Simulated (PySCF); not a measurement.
**How methods differ on the ionisation energy of Pa⁸⁰⁺**

Pa⁸⁰⁺ [Ne] 3s1 (2S) → Pa⁸¹⁺ [Ne] (1S), as a difference of total energies. Computed with PySCF 2.14 in an even-tempered Gaussian basis (16 s from 29 bohr⁻², ratio 2.5; 12 p from 37 bohr⁻², ratio 2.5; 4 d from 130 bohr⁻², ratio 2.7; 4 f from 200 bohr⁻², ratio 2.7), with the spin-free X2C one-electron Hamiltonian (Gaussian nucleus). Correlated levels: outer shells: 1s2 frozen; virtual orbitals above 40 to 60 times the deepest correlated orbital energy dropped. The calculations carry no spin-orbit coupling.

```tsv
method	ionisation energy (eV)
UHF	11849.9
LDA	11854.0
r2SCAN	11848.8
PBEsol	11857.0
r2SCANh	11849.0
MP2 (outer shells)	11850.8
SCS-MP2 (outer shells)	11850.7
```

Question: Estimate what PBE0 gives.

Answer: 11859.5 eV, closest to PBEsol among the rows shown.

Question: Estimate what PBE gives.

Answer: 11862.5 eV, closest to PBEsol among the rows shown.

Breit and QED terms and the two-electron picture change are absent.

For comparison: 11840 ± 150 eV (theoretical estimate listed by NIST; NIST Atomic Spectra Database, ionization energies).
